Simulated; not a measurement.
`BB[SiH3]` + `BNC` → `BN(C)[SiH3]` + `BB` at 400 K and 1 bar (cleavage of the Si–B bond).

Program: an electronic-structure code. Geometries: PBE0-D4/def2-TZVP. ΔE: electronic, gas phase. CCSD(T)/CBS is the MP2 limit (def2-TZVPP, def2-QZVPP) plus CCSD(T) − MP2 in def2-TZVPP, frozen cores.

```tsv
species	CCSD(T)/CBS energy (Eh)	H − E (kJ/mol)	S (J/(mol·K))
`BB[SiH3]`	-342.20223	174.7	345.0
`BNC`	-121.18426	222.8	289.6
`BN(C)[SiH3]`	-411.47782	271.1	354.8
`BB`	-51.92346	119.9	250.5
```

H − E and S are ideal-gas, rigid-rotor, harmonic terms from PBE0-D4/def2-TZVP. 1 Eh = 2625.50 kJ/mol, R = 8.31446 J/(mol·K).

By hand: ΔE, ΔH, ΔS and ΔG.

ΔE = (-411.47782) + (-51.92346) − (-342.20223) − (-121.18426) = -0.01479 Eh = -38.8 kJ/mol. Δ(H − E) = 271.1 + 119.9 − 174.7 − 222.8 = -6.5, so ΔH = -45.3 kJ/mol. ΔS = 354.8 + 250.5 − 345.0 − 289.6 = -29.3 J/(mol·K). ΔG = -45.3 − 400 × (-29.3)/1000 = -33.6 kJ/mol.

By hand: the equilibrium constant, and the temperature at which ΔG would vanish if ΔH and ΔS stayed fixed.

log₁₀ K = −ΔG/(RT ln 10) = 4.4. ΔG = 0 at ΔH/ΔS = 1546 K.

ΔH outweighs TΔS. A doubt of 5 kJ/mol in ΔE shifts log₁₀ K by 0.7 here. These are equilibria of isolated gas molecules and say nothing of rates. Largest T1 diagnostic: 0.015 (customary marks: 0.02 for closed shells, 0.045 for open ones).

Wall times of runs on species here (6 to 12 atoms): PBE0-D4/def2-TZVPP single point (4 runs), 0.75 to 4.9 s each; PBE0-D4/def2-TZVP vibrational analysis (4 runs), 17 s to 3.8 min each. They ran on 2 to 4 threads of various Arm Neoverse and Intel Xeon processors (where recorded). Some hosts were shared with other jobs. The program was a development build.
